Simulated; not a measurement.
Results of a calculation; reference values are marked as such.
All-electron atom: At4+ in [Hg] 6p1. Level of theory: non-relativistic Kohn-Sham, LB94 model potential, spin-polarised, spherical densities, point nucleus; open shells are filled with parallel spins first (spin-orbit coupling, left out, can overturn this in heavy ions); relativity is left out, which matters for an element this heavy (a radial shooting solver on a logarithmic mesh with Libxc functionals). Some entries of the table are withheld. Estimate them.

orbital,occ.,eigenvalue (eV),<r^2> (bohr^2)
1s up,1,-85418.49,0.0004226
1s down,1,-85418.49,0.0004226
2s up,1,-14579.78,0.006529
2s down,1,-14579.76,0.006529
2p up,3,-14070.79,0.004802
2p down,3,-14070.76,0.004802
3s up,1,-3582.803,0.03985
3s down,1,-3582.784,0.03985
3p up,3,-3336.376,0.03650
3p down,3,-3336.354,0.03650
3d up,5,-2874.551,0.02786
3d down,5,-2874.532,0.02786
4s up,1,-868.7520,0.1862
4s down,1,-868.7320,0.1862
4p up,3,-758.5832,0.1888
4p down,3,-758.5644,0.1888
4d up,5,-554.1659,0.1924
4d down,5,-554.1504,0.1924
4f up,7,-274.8987,0.1964
4f down,7,-274.8832,0.1964
5s up,1,-197.8386,0.8612
5s down,1,-197.7933,0.8625
5p up,3,-158.8451,0.9728
5p down,3,-158.8358,0.9751
5d down,5,-93.6811,1.364
5d up,5,-93.5605,1.357
6s down,1,-59.1295,4.274
6s up,1,-58.7572,4.321
6p down,0,(1),5.318
6p up,1,(2),5.393

Answer. 
(1) 6p down eigenvalue (eV): -48.4145
(2) 6p up eigenvalue (eV): -48.1743

Run time: the run behind this took 0.41 s of wall time on one thread (processor not recorded).
